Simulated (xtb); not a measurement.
H9NSi3, triplet, geometry from GFN2-xTB (a higher spin typed on purpose: for a closed-shell molecule this is an excited state).

Input for xtb:
```
$ xtb mol.xyz --gfn 2 --uhf 2 --etemp 3000 --json

# file mol.xyz
13

Si     0.29588846     1.70251023     0.48373777
N     -0.00000000     0.00000000     0.00000000
Si    -1.65400544    -0.53010415    -0.45094223
Si     1.35811698    -1.17240608    -0.03279554
H     -1.01382701     2.33135297     0.38956111
H      0.85534829     1.52194590     1.82432035
H      1.30231079     2.10473084    -0.50017945
H     -1.95043645     0.38073295    -1.55785906
H     -1.49893954    -1.94102467    -0.77486335
H     -2.39739895    -0.20205199     0.76664074
H      0.87160691    -2.19407132     0.89578860
H      1.31856941    -1.61128638    -1.42871119
H      2.51276655    -0.39032830     0.38530224
```

### Question
What is the computed dipole moment (GFN2-xTB (xtb))?

### Answer
0.00 D

### Question
Give the partial charges in atom order at the level GFN2-xTB.

### Answer
Si1 0.42, N2 -0.45, Si3 0.42, Si4 0.42, H5 -0.09, H6 -0.09, H7 -0.09, H8 -0.09, H9 -0.09, H10 -0.09, H11 -0.09, H12 -0.09, H13 -0.09

### Question
What is the computed total energy (a free energy at this electronic temperature) (GFN2-xTB)?

### Answer
-12.6098 Eh
